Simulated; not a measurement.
A set of 12 reactions (group exchange), with CCSD(T)/CBS values in kJ/mol:

```json
{"reaction": "`C=NC(F)O[SiH3]` + `CF` → `F[SiH3]` + `C=NC(F)OC`", "ΔE": "-46.4"}
{"reaction": "`CC[SiH2][SiH2]F` + `O[SiH3]` → `O[SiH2][SiH2][SiH2]F` + `CC`", "ΔE": "-13.4"}
{"reaction": "`B/C=C/[Se][SiH3]` + `CC` → `CC[Se][SiH3]` + `BC=C`", "ΔE": "16.2"}
{"reaction": "`[SiH3][CH2][AlH][SiH3]` + `NC[SiH2]O` → `NC([SiH3])[SiH2]O` + `[AlH2][CH2][SiH3]`", "ΔE": "13.9"}
{"reaction": "`F[SiH]([SiH3])Cl` + `CC(C)[CH2][AlH2]` → `[AlH2][SiH]([SiH3])Cl` + `CC(C)CF`", "ΔE": "194.0"}
{"reaction": "`[AlH2][BH]C[SeH]` + `CCC(Cl)Cl` → `[AlH2][CH2]C(Cl)Cl` + `CBC[SeH]`", "ΔE": "-94.1"}
{"reaction": "`[SiH3]CSSS` + `CO[SiH2]F` → `CO[SiH](F)[SiH3]` + `CSSS`", "ΔE": "3.3"}
{"reaction": "`[NH2][AlH][CH2][GeH3]` + `CNCO` → `C[NH][AlH][NH2]` + `OC[CH2][GeH3]`", "ΔE": "-73.8"}
{"reaction": "`[AlH2][BH]C[SeH]` + `[SeH][SnH3]` → `[SeH][SnH2][SeH]` + `C[BH][AlH2]`", "ΔE": "-106.8"}
{"reaction": "`C=CB[SeH]` + `N[SiH2][AlH2]` → `N[SiH2][AlH][SeH]` + `BC=C`", "ΔE": "-40.4"}
{"reaction": "`[CH3][Sn]([F])([F])[F]` + `C=CCCF` → `C=[CH][Sn]([F])([F])[F]` + `CCCF`", "ΔE": "20.6"}
{"reaction": "`C=CC(=C)CC` + `C=[CH][AlH][CH3]` → `C=[CH][Al]([CH3])[CH3]` + `C=CC(=C)C`", "ΔE": "-47.7"}
```

Program: an electronic-structure code. Geometries: PBE0-D4/def2-TZVP. ΔE: electronic, gas phase. CCSD(T)/CBS is the MP2 limit (def2-TZVPP, def2-QZVPP) plus CCSD(T) − MP2 in def2-TZVPP, frozen cores. This one scheme is used for every species. Functionals use def2-TZVPP. B3LYP here is the variant with VWN-RPA as its local correlation; programs differ in this. def2 core potentials past Kr. For Ge, Se, Sn outer-core shells are correlated without core-valence functions, which leaves a few kJ/mol of doubt a bond. Scalar relativity is left out up to krypton. One conformer a species, not always the lowest. Close contacts that the SMILES don't draw, and that count in the energies: Se···Al 2.75 Å in `[AlH2][BH]C[SeH]`; Cl···Al 2.53 Å in `[AlH2][CH2]C(Cl)Cl`; Se···B 2.35 Å in `CBC[SeH]`.

Question: Give the mean, mean absolute and largest difference (level minus CCSD(T)/CBS, kJ/mol) for: PBE-D4, r2SCAN-D4, PBE0-D4, B3LYP-D4, B2PLYP, B3LYP, HF/def2-TZVPP, MP2/def2-TZVPP, SCS-MP2/def2-TZVPP, CCSD(T)/def2-TZVPP, MP2/def2-QZVPP, SCS-MP2/def2-QZVPP, HF/CBS(def2), MP2/CBS(def2). (Best estimate.)

Answer: the program gave:
```tsv
level	mean	mean absolute	largest
PBE-D4	-0.5	10.1	-25.2
r2SCAN-D4	-0.9	6.0	13.8
PBE0-D4	-0.4	7.2	-20.4
B3LYP-D4	-1.0	3.7	-8.7
B2PLYP	-0.8	2.5	-7.1
B3LYP	-2.1	5.2	-10.9
HF/def2-TZVPP	-1.7	6.9	19.7
MP2/def2-TZVPP	1.6	5.5	-14.4
SCS-MP2/def2-TZVPP	1.5	3.8	7.2
CCSD(T)/def2-TZVPP	1.2	2.6	11.2
MP2/def2-QZVPP	0.8	5.5	16.3
SCS-MP2/def2-QZVPP	0.8	3.8	10.0
HF/CBS(def2)	-1.7	6.7	-20.7
MP2/CBS(def2)	0.3	6.0	17.3
```

The largest T1 diagnostic in the set is 0.014, for `C=[CH][Sn]([F])([F])[F]` (customary mark 0.02).

CCSD(T)/CBS is a level of theory with its own doubt, and the functionals carry their triple-zeta basis error, so these figures describe this set and don't rank the functionals.

Wall-clock times of runs on species here (5 to 16 atoms): PBE-D4/def2-TZVPP single point (45 runs), 0.65 to 8.5 s each on 2 to 4 threads, plus one NVIDIA H100 GPU for one of the runs; B3LYP-D4/def2-TZVPP single point (45 runs), 0.8 to 15 s each on 2 to 4 threads, plus one NVIDIA H100 GPU for one of the runs; r2SCAN-D4/def2-TZVPP single point (45 runs), 1.1 to 12 s each on 2 to 4 threads, plus one NVIDIA H100 GPU for one of the runs; MP2/def2-QZVPP single point (42 runs), 4.3 to 68 s each on 2 to 4 threads, plus one NVIDIA H100 GPU for one of the runs; PBE0-D4/def2-TZVP relaxation (45 runs), 2.7 s to 3.1 min each on 2 to 4 threads, plus one NVIDIA H100 GPU for one of the runs; CCSD(T)/def2-TZVPP single point (45 runs), 1.4 s to 27 min each on 2 to 4 threads, plus one NVIDIA H100 GPU for one of the runs. They ran on various AMD EPYC, Arm Neoverse and Intel Xeon processors (where recorded). Some hosts and some GPUs were shared with other jobs. The program was a development build.
